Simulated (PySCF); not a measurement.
## How methods differ on the ionisation energy of Po⁶⁶⁺

Po⁶⁶⁺ [Ar] → Po⁶⁷⁺ [Ne] 3s2 3p5 [3p1/2^2 3p3/2^3, M_J = 3/2], as a difference of total energies. All numbers are calculated (PySCF 2.14, the two-component X2C-1e Hamiltonian, in an uncontracted even-tempered set (17 s from 23 bohr⁻², ratio 2.4; 15 p from 29 bohr⁻², ratio 2.4; 4 d from 110 bohr⁻², ratio 2.6; 4 f from 160 bohr⁻², ratio 2.6)). Correlated levels: 1s2 frozen; the 50 highest virtual spinors dropped. "Screened" scales the spin-orbit matrix elements by Boettger's factors to mimic the two-electron term; Breit and QED terms are absent.

```csv
method,ionisation energy (eV)
GHF (spin-free),7993.6
GMP2 (spin-free),7994.6
GHF (screened spin-orbit),7811.0
GMP2 (screened spin-orbit),7812.0
```

Breit and QED terms and the two-electron picture change are absent.

The spin-free rows lack the spin-orbit shift.

For comparison: 7810 ± 40 eV (theoretical estimate listed by NIST; NIST Atomic Spectra Database, ionization energies).
